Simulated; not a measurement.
Reactions of C6H12 (`CCC=CCC`).

Computed with an electronic-structure code on PBE0-D4/def2-TZVP structures; ΔE is electronic, products minus reactants. CBS: MP2 limit from def2 TZ/QZ plus the TZ coupled-cluster correction, frozen cores. This one scheme is used for every species. Double bonds are as drawn, so ΔE can hold a change between cis and trans. Functionals use def2-TZVPP. For Br outer-core shells are correlated without core-valence functions, which leaves a few kJ/mol of doubt a bond. Scalar relativity is left out up to krypton. One conformer a species, not always the lowest.

```
                                                reaction  ωB97M-V (kJ/mol)  B2PLYP (kJ/mol)
           `CC/C=C/CC` + `CC#CCC` → `CCC#CCCC` + `C=CCC`                 9               11
`CC/C=C/CC` + `N[SiH](O)Br` → `CC[Si](N)(O)Br` + `C=CCC`               -36              -30
               `CC/C=C/CC` + `CNC` → `CCN(C)C` + `C=CCC`                21               24
                       `CC/C=C/CC` + H₂ → `C=CCC` + `CC`               -51              -57
           `CC/C=C/CC` + `OC(O)F` → `CCOC(O)F` + `C=CCC`                41               42
```

Question: Give the CCSD(T)/CBS values in the same order. (An estimate is asked.)

Answer: Computed: 8, -34, 20, -50, 45 kJ/mol.

Largest T1 diagnostic: 0.011, for `OC(O)F`.

Wall times of runs on species here: PBE0-D4/def2-TZVP vibrational analysis (8 runs), 0.15 s to 3.3 min each. They ran on 2 to 4 threads of various Arm Neoverse and Intel Xeon processors (where recorded), plus one NVIDIA H100 GPU for one of the runs. Some shared hosts and GPUs; development build.
